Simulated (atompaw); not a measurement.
**Zr: PAW (atompaw) pseudisation with LDA (PW92), scalar-relativistic reference atom.**

Input for atompaw 4.2.0.5:

```
Zr 40
LDA-PW scalarrelativistic loggrid 1500 logderivrange -2 5 176
5 5 4 0 0 0
5 1 0
4 2 2
0 0 0
c
c
c
c
v
c
c
c
v
c
v
2
3.00 2.25 2.05 2.10
y
1.6
n
y
0.2
n
y
0.55
n
custom polynom gramschmidtortho sinc
3 1 troulliermartins
3.00
3.00
3.00
3.00
1.60
3.00
PWSCFOUT
UPFDX 0.0125d0 UPFXMIN -7.d0 UPFZMESH 40.d0
END
```

Command:

```bash
atompaw < Zr.input > Zr.log
```

Resulting log (summary file):

```
Completed calculations for Zr (AE)

 Exchange-correlation type: LDA, Perdew-Wang correlation

 Radial integration grid is logarithmic
 r0 =   2.1400192E-04 h =   8.5600766E-03   n =      1500 rmax =   8.0000000E+01

 Scalar relativistic calculation

 AEatom converged in  36 iterations
   nz     =  40.00
   delta  =       4.708831830311E-16

 All Electron Orbital energies:
  n  l      occupancy      energy
  1  0      2.0000000E+00 -1.3082104E+03
  2  0      2.0000000E+00 -1.8130566E+02
  3  0      2.0000000E+00 -2.9666331E+01
  4  0      2.0000000E+00 -4.0070048E+00
  5  0      2.0000000E+00 -3.3728658E-01
  2  1      6.0000000E+00 -1.6181039E+02
  3  1      6.0000000E+00 -2.3316212E+01
  4  1      6.0000000E+00 -2.3890936E+00
  5  1      0.0000000E+00 -1.1369111E-01
  3  2      1.0000000E+01 -1.2857847E+01
  4  2      2.0000000E+00 -2.7450552E-01

 Total energy
   Total                    :    -7189.19531116113922

 ---
 Completed calculations for Zr (SC)

 Exchange-correlation type: LDA, Perdew-Wang correlation

 Radial integration grid is logarithmic
 r0 =   2.1400192E-04 h =   8.5600766E-03   n =      1500 rmax =   8.0000000E+01

 Scalar relativistic calculation

 SCatom converged in   3 iterations
   nz     =  40.00
   delta  =       9.332057827194E-18

 Valence Electron Orbital energies:
  n  l      occupancy      energy
   5  0      2.0000000E+00 -3.3728658E-01
   5  1      0.0000000E+00 -1.1369111E-01
   4  2      2.0000000E+00 -2.7450552E-01

 Total energy
   Total                    :    -7189.19531115934478
   Valence                  :     -222.60932784771853

 PAW parameters:
       lmax =            2
         rc =    3.0145451773161365
        irc =         1117
   rc_shape =    2.2532697358153855
    rc_vloc =    2.0507634873210256
    rc_core =    2.1041151706417183
   Vloc: Norm-conserving Troullier-Martins with l= 3;e=   1.0000E+00
   Projector type: polynomial pseudization + Gram-Schmidt ortho.
   Sinc^2 compensation charge shape zeroed at   2.2533E+00

 Number of basis functions     6
 No.   n  nodes  l      Energy         Cp coeff         Occ
  1    5    4    0   -0.3372866E+00  0.1000000E+01  0.2000000E+01
  2  999    5    0    0.1600000E+01  0.2184733E+00  0.0000000E+00
  3    5    3    1   -0.1136911E+00  0.1000000E+01  0.0000000E+00
  4  999    4    1    0.2000000E+00  0.1579905E-01  0.0000000E+00
  5    4    1    2   -0.2745055E+00  0.1000000E+01  0.2000000E+01
  6  999    2    2    0.5500000E+00  0.2940839E+00  0.0000000E+00

 Eigenvalues of overlap operator (in the basis of projectors):
    1        1.26799698E-04
    2        2.85725294E-01
    3        5.56762222E+00
    4        4.37793248E+01
    5        1.03576452E+02
    6        5.25135415E+05

 Orbital leakage outside PAW augmentation regions
   orb  is_core?  %out_of_sphere
   1 0    T           0.00
   2 0    T           0.00
   3 0    T           0.00
   4 0    T           0.13
   5 0    F          67.10
   2 1    T          -0.00
   3 1    T           0.00
   4 1    T           0.73
   5 1    F          88.30
   3 2    T           0.00
   4 2    F          21.47

 Summary of PAW energies
   Total valence energy     :   -222.60932287042490
   Smooth energy            :      6.29228960536521
   One center               :   -228.90161247579010
   Smooth kinetic           :      5.59274520502932
   Vloc energy              :     -1.57751285938192
   Smooth exch-corr         :     -6.49364463170663
   One-center xc            :   -213.32441431515591
```

Note: ghost states, extra bound levels that the all-electron valence spectrum of the same l lacks: s at -300.2 eV, p at -34.7 eV. A true bound ghost makes a file unfit for plane-wave use.

The run took about 5.4 s on one core of a shared server CPU.
